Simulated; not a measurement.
Pulling on the C4–H5 bond in CH5Bi (SMILES [CH3][BiH2]) (multiplicity 1 held, fragments rigid). Energies count from the point at 1.088 Å.
Geometry at that point (charge 0, multiplicity 1):
```xyz
7

Bi    -0.11442    -0.13876     0.14265
H      0.10110    -1.45635    -1.06584
H     -1.63440     0.37933    -0.67232
C      1.15924     1.32397    -1.06349
H      0.99503     2.32409    -0.66816
H      0.87591     1.28056    -2.11059
H      2.20387     1.04548    -0.94227
```

R- and RO- levels are restricted; in cc, def2 and unpolarised 6-31G sets they are followed outwards from rest. U- levels take the lowest unrestricted solution at each point, which mixes spins at long bonds. Curves can end on different states.

Cores are frozen in the correlated methods. Filled d and f shells under p-block atoms count as core.

Programs: an electronic-structure code (Gaussian basis) for Hartree–Fock, density functionals and correlated methods. Each number belongs to the level named beside it. In def2 rows elements past Kr take small-core potentials, without spin–orbit coupling.

**Question.** One of these levels gives 4.281 eV for the energy at R = 3.481 Å. Which one is it?
(A) U-HF/def2-SVP
(B) R-CCSD/def2-SVP
(C) R-MP2/def2-SVP
(D) R-CCSD(T)/def2-SVP

**Answer.** D, R-CCSD(T)/def2-SVP. The others give 3.922 (U-HF/def2-SVP), 6.500 (R-MP2/def2-SVP), 5.385 (R-CCSD/def2-SVP). At this stretch restricted coupled cluster fails, and its values are not the bond's true energy: R-CCSD ends too high, while the triples correction overshoots and pulls R-CCSD(T) too low, below U-CCSD(T) in the same basis.

Doubts at one or more of the structures used: a spin-contaminated determinant (U-HF/def2-SVP); a restricted determinant that unrestricted orbitals would lower (R-MP2/def2-SVP, R-CCSD/def2-SVP, R-CCSD(T)/def2-SVP); other coupled-cluster roots lie near (R-CCSD/def2-SVP, R-CCSD(T)/def2-SVP); T1 above 0.05 (R-CCSD/def2-SVP, R-CCSD(T)/def2-SVP).

The program is a code for electronic structure.
